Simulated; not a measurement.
Sg, 106 electrons, occupied as [Rn] 5f13 6d4.5 7s2 7p0.5 (fractional occupations, a model configuration).

All-electron calculation, scalar-relativistic Kohn-Sham, BLYP, spin-unpolarised, spherical densities, point nucleus. Program: a radial shooting solver on a logarithmic mesh with Libxc functionals.

Energy parts (eV):
total: -1103005.72
kinetic: 1412622.62
electron-nucleus: -2897422.56
Hartree: 398562.63
exchange-correlation: -16768.42

Orbitals (lengths in bohr, moments of r in powers of bohr; <r^-3> diverges for s and p1/2):
orbital  occ.  eigenvalue (eV)  <r^-3>
1s          2        -166555.9       -
2s          2        -33023.32       -
2p          6        -25609.41   89440
3s          2        -8708.727       -
3p          6        -6716.437   22990
3d         10        -5388.402    2178
4s          2        -2408.861       -
4p          6        -1763.968    6501
4d         10        -1257.940   576.1
4f         14        -766.6405   134.5
5s          2        -590.9548       -
5p          6        -380.2957    1773
5d         10        -201.1230   135.5
6s          2         -96.8213       -
6p          6         -44.4386   308.5
5f         13         -36.5356   20.39
7s          2          -8.0240       -
6d        4.5          -5.6693   10.75
7p        0.5          -1.6335   16.30

The highest occupied level is 7p at -1.633 eV. Summed over all electrons, <r^2> = 94.19 bohr^2, which gives a Langevin (diamagnetic) susceptibility term of -74.6 x 10^-6 cm^3/mol.

Run time: the calculation behind this needed 0.2 s of wall time on one thread (processor not recorded).
